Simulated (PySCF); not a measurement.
Isomers of CH10OSi3, one GFN2-xTB conformer each. Single-point energies are computed at PBE0/pcSseg-1 (PySCF, gas phase, no added dispersion term), electronic only.

```
                 SMILES  GFN2-xTB relative energy (kcal/mol)
C[Si@@H]([SiH3])O[SiH3]                                  0.0
 O[SiH2]C([SiH3])[SiH3]                                 37.1
   C[SiH2]O[SiH2][SiH3]                                  0.1
   CO[SiH2][SiH2][SiH3]                                 48.1
 C[SiH2][Si@H](O)[SiH3]                                 48.1
```

Conformers: `[CH3:1][Si@@H:2]([SiH3:3])[O:4][SiH3:5]` with C1–Si2–O4–Si5 -61°; `[OH:1][SiH2:2][CH:3]([SiH3:4])[SiH3:5]` with H–O1–Si2–C3 54°, O1–Si2–C3–Si4 48°; `[CH3:1][O:2][SiH2:3][SiH2:4][SiH3:5]` with C1–O2–Si3–Si4 -179°, O2–Si3–Si4–Si5 -159°; `[CH3:1][SiH2:2][Si@H:3]([OH:4])[SiH3:5]` with C1–Si2–Si3–O4 171°, Si2–Si3–O4–H 175°.

**Question.** What does PBE0/pcSseg-1 give for the same structures?

**Answer.** 
```csv
SMILES,PBE0/pcSseg-1 E (Eh),PBE0/pcSseg-1 (kcal/mol),GFN2-xTB (kcal/mol),point group
C[SiH2]O[SiH2][SiH3],-987.34227,0.0,0.1,C1
C[Si@@H]([SiH3])O[SiH3],-987.34151,0.5,0.0,C1
O[SiH2]C([SiH3])[SiH3],-987.31177,19.1,37.1,C1
C[SiH2][Si@H](O)[SiH3],-987.30619,22.6,48.1,C1
CO[SiH2][SiH2][SiH3],-987.27987,39.2,48.1,C1
```

GFN2-xTB puts C[Si@@H]([SiH3])O[SiH3] lowest instead; measured from each level's own lowest isomer, the values differ by up to 25.5 kcal/mol (C[SiH2][Si@H](O)[SiH3]: 48.1 against 22.6). As drawn, the lowest has an Si–C bond, which the highest lacks. Neighbours under 2.5 kcal/mol apart (C[SiH2]O[SiH2][SiH3] and C[Si@@H]([SiH3])O[SiH3]) can change places with a better method, another conformer or zero-point energy.

**Question.** Which frontier levels, dipoles and rotational constants go with these structures?

**Answer.** 
| SMILES | HOMO (eV, PBE0/pcSseg-1) | LUMO (eV) | dipole (D) | A, B, C (MHz) |
| --- | --- | --- | --- | --- |
| C[SiH2]O[SiH2][SiH3] | -7.96 | -0.37 | 0.87 | 5606, 952.1, 885.0 |
| C[Si@@H]([SiH3])O[SiH3] | -7.88 | -0.23 | 0.79 | 3009, 1376, 1056 |
| O[SiH2]C([SiH3])[SiH3] | -8.36 | 0.16 | 1.80 | 2739, 1659, 1103 |
| C[SiH2][Si@H](O)[SiH3] | -7.75 | -0.87 | 1.00 | 2832, 1438, 1034 |
| CO[SiH2][SiH2][SiH3] | -8.05 | -0.38 | 1.55 | 8013, 848.0, 800.3 |

**Question.** As an exercise, what shares would exp(−E/RT) give at 1000 K from these electronic energies alone (no entropy, no degeneracies)?

**Answer.** RT = 1.987 kcal/mol: C[SiH2]O[SiH2][SiH3] 56.0 %, C[Si@@H]([SiH3])O[SiH3] 44.0 %, O[SiH2]C([SiH3])[SiH3] under 0.1 %, C[SiH2][Si@H](O)[SiH3] under 0.1 %, CO[SiH2][SiH2][SiH3] under 0.1 %.

Run times: 5 timed runs behind this (PBE0/pcSseg-1 NMR shielding; inputs of 15 atoms) needed 14 to 40 s of wall time each (median 24 s), on one thread of various AMD EPYC and Arm Neoverse processors. The hosts were shared with other jobs.
